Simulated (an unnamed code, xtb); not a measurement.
Relaxing a trial structure of CClF2Si+

The starting geometry of this gas-phase singlet has its atoms placed at random.

```xyz
5

C    -0.5925   -1.6629   -0.8966
Cl    0.7599    1.3884   -0.5243
F     0.8082   -0.0017   -0.7491
F    -1.6066   -0.1867   -1.0266
Si    0.3665   -1.4810    0.7998
```

Problem. One run relaxed it with r2SCAN-D4/def2-SVP. What is a likely outcome?

Solution. It ends as a structure given below by its coordinates. Contacts that open: Cl2–F3 (1.41 → 3.42 Å). Contacts that close: C1–F3 (2.18 → 1.26 Å), C1–F4 (1.80 → 1.26 Å), Cl2–Si5 (3.18 → 2.07 Å).

The energy falls by 11.53 eV over 23 steps:

```
step  E − E(last) (eV)
   1            11.527
   3             7.654
   6             6.050
   8             5.463
  11             4.129
  13             2.483
  16             0.312
  18             0.034
  21             0.001
  23             0.000
```

Final geometry (Å):

| atom | x (Å) | y (Å) | z (Å) |
| --- | --- | --- | --- |
| C | -0.3347 | -0.8261 | -0.8824 |
| Cl | 0.7761 | 1.2781 | 0.5277 |
| F | 0.3023 | -1.0366 | -1.9508 |
| F | -1.5647 | -0.6324 | -1.0853 |
| Si | 0.5565 | -0.7269 | 0.9941 |

From the same start GFN2-xTB ends elsewhere, in pieces: CF2Si + Cl.

From so rough a start the end depends on the optimiser's path, so another program may land elsewhere. The end wasn't checked by frequencies. Run with the unnamed code, 35 s on 1 thread of Intel(R) Xeon(R) 6975P-C (Granite Rapids) (shared host).
